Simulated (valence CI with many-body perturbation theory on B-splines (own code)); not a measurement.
Lv109+: electric-dipole lines

Calculated by configuration interaction combined with many-body perturbation theory (CI+MBPT): five valence electrons over a frozen Dirac-Fock core [He], a basis of 9 s, 9 p, 8 d, 6 f, 3 g, 1 h functions for each j, with the one-electron correlation potential Σ1 (screened to all orders), the two-electron term Σ2, the three-electron term Σ3, Breit, model QED; selected single and double excitations, second order for the rest (own B-spline code, finite nucleus).

No measured spectrum was set against this ion. As an estimate, large intervals hold to a few tenths of a per cent, small ones and those within an open d or f shell to about a per cent. Among the levels kept, up to 1400 cm⁻¹ of a level comes from second order outside the variational space, and about a tenth of that is noise between levels of different J, which matters for small intervals. The start configuration was taken from a lighter ion of the sequence.

Lines 1 to 50 of 232 in falling wavelength, among levels below 36837 eV, chosen from the strongest by gf and those to the six lowest levels. Wavelengths and rates use the calculated energies. Electric multipoles are in the length gauge, E1 and E2 with the static RPA response of the core. Weak lines are less certain than strong ones. Lines between different terms over intervals too small for the method are left out, as are lines whose strength nearly cancels. The highest levels of a list are the least certain.

Levels are named by their leading jj configuration (3d3/2^4 stands for four electrons in 3d with j = 3/2), which in mixed levels can hold well under half, so a name can repeat and another be missing. Letters in brackets count levels of one name in rising energy.

```csv
λ vac (nm),Upper,Lower,A (s⁻¹),log gf,Branch %
63.10,(2s^2 2p1/2^2 4f5/2) J=5/2,(2s^2 2p1/2^2 4d5/2) J=5/2,4.40e+06,-2.80,0.0
39.88,(2s^2 2p1/2^2 5p1/2) J=1/2,(2s^2 2p1/2^2 5s) J=1/2,8.28e+08,-1.40,0.0
35.29,(2s 2p1/2^2 2p3/2 3s) J=3/2 [b],(2s 2p1/2^2 2p3/2 3p1/2) J=3/2 [a],1.89e+06,-3.85,0.0
26.68,(2s 2p1/2^2 2p3/2 3s) J=3/2 [b],(2s 2p1/2^2 2p3/2 3p1/2) J=5/2,1.26e+07,-3.27,0.0
21.01,(2s^2 2p1/2^2 4d3/2) J=3/2,(2s^2 2p1/2^2 4p3/2) J=3/2,4.47e+08,-1.93,0.0
19.32,(2s^2 2p1/2^2 4p1/2) J=1/2,(2s^2 2p1/2^2 4s) J=1/2,2.67e+09,-1.52,0.0
10.91,(2s 2p1/2^2 2p3/2 3p1/2) J=5/2,(2s 2p1/2^2 2p3/2 3s) J=3/2 [a],1.72e+09,-1.73,0.0
9.923,(2s 2p1/2^2 2p3/2 3p1/2) J=3/2 [a],(2s 2p1/2^2 2p3/2 3s) J=3/2 [a],8.24e+08,-2.31,0.0
9.169,(2s 2p1/2^2 2p3/2 3p1/2) J=1/2,(2s 2p1/2^2 2p3/2 3s) J=3/2 [b],4.97e+09,-1.90,0.0
9.130,(2s^2 2p1/2 2p3/2 3p1/2) J=1/2,(2s^2 2p1/2 2p3/2 3s) J=3/2 [b],2.14e+08,-3.27,0.0
9.107,(2s 2p1/2^2 2p3/2 3p1/2) J=3/2 [b],(2s 2p1/2^2 2p3/2 3s) J=3/2 [b],3.17e+09,-1.80,0.0
9.088,(2s^2 2p1/2 2p3/2 3p1/2) J=3/2 [a],(2s^2 2p1/2 2p3/2 3s) J=3/2 [b],1.30e+08,-3.19,0.0
8.997,(2s^2 2p1/2 2p3/2 3p1/2) J=5/2,(2s^2 2p1/2 2p3/2 3s) J=3/2 [b],3.35e+09,-1.61,0.0
8.756,(2s^2 2p1/2 2p3/2 3p1/2) J=1/2,(2s^2 2p1/2 2p3/2 3s) J=1/2,8.01e+08,-2.73,0.0
8.717,(2s^2 2p1/2 2p3/2 3p1/2) J=3/2 [a],(2s^2 2p1/2 2p3/2 3s) J=1/2,2.10e+09,-2.02,0.0
8.295,(2s^2 2p1/2^2 3d3/2) J=3/2,(2s^2 2p1/2^2 3p3/2) J=3/2,1.63e+09,-2.17,0.0
7.997,(2s^2 2p1/2 2p3/2 3p1/2) J=3/2 [a],(2s^2 2p1/2 2p3/2 3s) J=5/2,2.53e+09,-2.01,0.0
7.926,(2s^2 2p1/2 2p3/2 3p1/2) J=5/2,(2s^2 2p1/2 2p3/2 3s) J=5/2,4.45e+09,-1.60,0.0
7.728,(2s^2 2p1/2 2p3/2 3p1/2) J=1/2,(2s^2 2p1/2 2p3/2 3s) J=3/2 [a],8.77e+09,-1.80,0.0
7.698,(2s^2 2p1/2 2p3/2 3p1/2) J=3/2 [a],(2s^2 2p1/2 2p3/2 3s) J=3/2 [a],4.33e+09,-1.81,0.0
7.633,(2s^2 2p1/2 2p3/2 3p1/2) J=5/2,(2s^2 2p1/2 2p3/2 3s) J=3/2 [a],2.24e+08,-2.93,0.0
7.465,(2s^2 2p1/2^2 4f7/2) J=7/2,(2s^2 2p1/2^2 4d5/2) J=5/2,4.22e+10,-0.55,0.0
7.366,(2s 2p1/2^2 2p3/2 3p1/2) J=1/2,(2s 2p1/2^2 2p3/2 3s) J=1/2,1.44e+09,-2.63,0.0
7.327,(2s 2p1/2^2 2p3/2 3p1/2) J=3/2 [b],(2s 2p1/2^2 2p3/2 3s) J=1/2,5.70e+09,-1.74,0.0
7.075,(2s^2 2p1/2^2 3p1/2) J=1/2,(2s^2 2p1/2^2 3s) J=1/2,1.40e+10,-1.68,0.0
6.767,(2s 2p1/2^2 2p3/2 3p1/2) J=5/2,(2s 2p1/2^2 2p3/2 3s) J=5/2,7.83e+09,-1.49,0.0
6.373,(2s 2p1/2^2 2p3/2 3p1/2) J=3/2 [a],(2s 2p1/2^2 2p3/2 3s) J=5/2,1.56e+10,-1.42,0.0
4.505,(2s^2 2p1/2 2p3/2 3p1/2) J=3/2 [b],(2s^2 2p1/2 2p3/2 3s) J=3/2 [b],1.20e+10,-1.84,0.0
4.412,(2s^2 2p1/2 2p3/2 3p1/2) J=3/2 [b],(2s^2 2p1/2 2p3/2 3s) J=1/2,1.01e+10,-1.93,0.0
4.220,(2s^2 2p1/2 2p3/2 3p1/2) J=3/2 [b],(2s^2 2p1/2 2p3/2 3s) J=5/2,3.77e+10,-1.40,0.0
4.199,(2s 2p1/2^2 2p3/2 3p1/2) J=1/2,(2s 2p1/2^2 2p3/2 3s) J=3/2 [a],6.67e+09,-2.45,0.0
4.186,(2s 2p1/2^2 2p3/2 3p1/2) J=3/2 [b],(2s 2p1/2^2 2p3/2 3s) J=3/2 [a],4.36e+09,-2.34,0.0
4.135,(2s^2 2p1/2 2p3/2 3p1/2) J=3/2 [b],(2s^2 2p1/2 2p3/2 3s) J=3/2 [a],1.02e+10,-1.98,0.0
3.562,(2s^2 2p1/2^2 4f5/2) J=5/2,(2s^2 2p1/2^2 4d3/2) J=3/2,3.58e+11,-0.39,0.0
3.247,(2s 2p1/2^2 2p3/2 3p1/2) J=5/2,(2s^2 2p1/2 2p3/2 3p1/2) J=3/2 [b],1.11e+10,-1.98,0.0
3.200,(2s^2 2p1/2^2 4d5/2) J=5/2,(2s^2 2p1/2^2 4p3/2) J=3/2,8.22e+11,-0.12,0.0
3.154,(2s 2p1/2^2 2p3/2 3p1/2) J=3/2 [a],(2s^2 2p1/2 2p3/2 3p1/2) J=3/2 [b],5.39e+09,-2.49,0.0
2.858,(2s 2p1/2 2p3/2^3) J=3/2 [a],(2s^2 2p3/2^3) J=3/2,3.90e+09,-2.72,0.0
2.674,(2s 2p1/2 2p3/2^3) J=5/2,(2s^2 2p3/2^3) J=3/2,1.66e+10,-1.97,0.0
2.617,(2s 2p1/2^2 2p3/2 3s) J=5/2,(2s^2 2p1/2 2p3/2 3s) J=3/2 [b],1.61e+08,-4.00,0.0
2.518,(2s 2p1/2^2 2p3/2 3s) J=5/2,(2s^2 2p1/2 2p3/2 3s) J=5/2,1.60e+10,-2.04,0.0
2.488,(2s 2p1/2^2 2p3/2 3s) J=5/2,(2s^2 2p1/2 2p3/2 3s) J=3/2 [a],1.32e+10,-2.13,0.0
2.388,(2s 2p1/2^2 2p3/2 3p1/2) J=5/2,(2s^2 2p1/2 2p3/2 3p1/2) J=5/2,1.85e+10,-2.02,0.0
2.382,(2s 2p1/2^2 2p3/2 3p1/2) J=5/2,(2s^2 2p1/2 2p3/2 3p1/2) J=3/2 [a],9.32e+09,-2.32,0.0
2.337,(2s 2p1/2^2 2p3/2 3p1/2) J=3/2 [a],(2s^2 2p1/2 2p3/2 3p1/2) J=5/2,5.57e+09,-2.74,0.0
2.331,(2s 2p1/2^2 2p3/2 3p1/2) J=3/2 [a],(2s^2 2p1/2 2p3/2 3p1/2) J=3/2 [a],2.42e+10,-2.10,0.0
2.328,(2s 2p1/2^2 2p3/2 3p1/2) J=3/2 [a],(2s^2 2p1/2 2p3/2 3p1/2) J=1/2,2.41e+10,-2.11,0.0
2.282,(2s 2p1/2^2 2p3/2 3s) J=3/2 [a],(2s^2 2p1/2 2p3/2 3s) J=3/2 [b],1.20e+10,-2.43,0.0
2.258,(2s 2p1/2^2 2p3/2 3s) J=3/2 [a],(2s^2 2p1/2 2p3/2 3s) J=1/2,1.35e+10,-2.38,0.0
2.218,(2s 2p1/2^2 2p3/2^2) J=5/2,(2s^2 2p1/2 2p3/2^2) J=5/2,2.50e+10,-1.96,0.0
```

(1) How does gf follow from A for the line at 4.220 nm?

## Answers

(1) gf = 1.4992 × (2J+1)_upper × A / σ², with σ = 2369637 cm⁻¹ and 2J+1 = 4: gf = 0.0402.

Cost: the run behind this took 2.6 min (wall time) on one thread of AMD EPYC 7R43 (Zen 3). The host was shared, so the time is rough.
